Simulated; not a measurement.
Species: No18+. Configuration: [Hg] 5f4. Method: non-relativistic Kohn-Sham, LB94 model potential, spin-polarised, spherical densities, point nucleus; open shells are filled with parallel spins first (spin-orbit coupling, left out, can overturn this in heavy ions); relativity is left out, which matters for an element this heavy; computed with a radial shooting solver on a logarithmic mesh with Libxc functionals.

Radial electron density D(r) = 4 pi r^2 rho(r):

r (bohr),D(r) (e/bohr),spin D(r)
0.0005693,2.789,-0.00000805
0.0006522,3.600,-0.0000104
0.0007532,4.703,-0.0000136
0.0008699,6.125,-0.0000177
0.0009966,7.835,-0.0000226
0.001151,10.13,-0.0000292
0.001329,13.02,-0.0000376
0.001523,16.43,-0.0000475
0.001759,20.89,-0.0000605
0.002031,26.36,-0.0000765
0.002327,32.58,-0.0000948
0.002688,40.38,-0.000118
0.003104,49.49,-0.000145
0.003556,59.27,-0.000175
0.004107,70.71,-0.000212
0.004743,82.95,-0.000253
0.005434,94.78,-0.000297
0.006275,106.9,-0.000350
0.007247,117.6,-0.000411
0.008303,125.7,-0.000481
0.009589,131.2,-0.000575
0.01107,133.2,-0.000706
0.01269,132.1,-0.000881
0.01465,128.7,-0.00114
0.01692,125.3,-0.00151
0.01939,124.6,-0.00197
0.02239,128.9,-0.00253
0.02586,139.8,-0.00308
0.02963,155.3,-0.00334
0.03421,173.6,-0.00284
0.03951,188.3,-0.000538
0.04527,194.0,0.00511
0.05228,189.7,0.0186
0.06038,178.9,0.0474
0.06917,170.3,0.101
0.07989,170.4,0.208
0.09226,180.6,0.397
0.1057,190.8,0.678
0.1221,189.8,1.09
0.141,171.8,1.59
0.1615,148.3,2.02
0.1865,133.8,2.26
0.2154,137.8,2.10
0.2468,147.4,1.52
0.285,143.1,0.657
0.3292,116.2,0.0282
0.3771,82.28,0.172
0.4356,57.45,1.40
0.503,50.67,3.47
0.5763,51.54,5.46
0.6656,47.82,6.69
0.7686,36.53,6.48
0.8806,23.85,5.15
1.017,13.35,3.26
1.175,6.912,1.63
1.346,3.407,0.662
1.554,1.343,0.188
1.795,0.3942,0.0363
2.056,0.08706,0.00494
2.375,0.01128,0.000308
2.743,0.0008633,0.00000288

D(r) has 5 maxima, at r = 0.0112, 0.0456, 0.113, 0.259, 0.576 bohr, and minima at 0.0186, 0.0743, 0.193, 0.507 bohr, inside which lie 1.89, 11.45, 31.21, 62.65 electrons.

The calculation behind this took 0.3 s of wall time on one thread (processor not recorded).
